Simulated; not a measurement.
cis-Ni(SCN)2(PH3)2 (C2H6N2NiP2S2) was relaxed with PBE-D4 (def2-SVP) in these states: neutral singlet, neutral triplet. The geometries follow in no particular order.

A:

```xyz
15

Ni   -0.191   -0.252   -0.256
S    -1.481   -2.096    0.040
C    -2.683   -0.948    0.334
N    -3.513   -0.137    0.568
S    -0.363   -0.348   -2.518
C     1.150   -1.083   -2.389
N     2.226   -1.571   -2.292
P     0.743    1.647   -0.618
H     1.307    2.423    0.454
H    -0.068    2.663   -1.210
H     1.853    1.650   -1.516
P     0.176   -0.428    1.852
H    -0.974   -0.486    2.696
H     0.940    0.561    2.565
H     0.876   -1.593    2.291
```

B:

```xyz
15

Ni   -0.3159    0.3224    0.2418
S    -2.8826    0.2088    0.8435
C    -1.6444   -0.5345    1.6409
N    -0.6238   -1.0201    2.0650
S     0.0387    2.6978    1.3351
C    -0.1444    2.3631   -0.2698
N    -0.2584    1.9219   -1.3877
P     1.9034   -0.0136    0.6483
H     2.5112   -1.2744    0.3403
H     2.3147    0.0791    2.0104
H     2.8959    0.8312    0.0559
P    -0.8235   -1.0906   -1.4755
H    -1.3754   -2.3877   -1.2246
H     0.1897   -1.4870   -2.4084
H    -1.7854   -0.6163   -2.4151
```

Task: Judge from the bond lengths which geometry belongs to which state (an estimate).

Result: A is the neutral singlet (Ni1–S5 2.270 Å, Ni1–S2 2.270 Å, Ni1–P12 2.147 Å); B is the neutral triplet (Ni1–S5 2.639 Å, Ni1–S2 2.639 Å, Ni1–P12 2.281 Å).

The name describes the singlet; other states may take another shape.

Of two timed runs behind this (PBE-D4/def2-SVP relaxation; inputs of 15 atoms), the shorter took 76 s of wall time and the longer 2.3 min, on 4 threads of Intel Xeon Platinum 8259CL. Launch command: `dft run in.yaml --threads 4 --pin off --events-out ev --progress --plain --max-ram 8704MiB`. The hosts were shared with other jobs. The program was a development build.
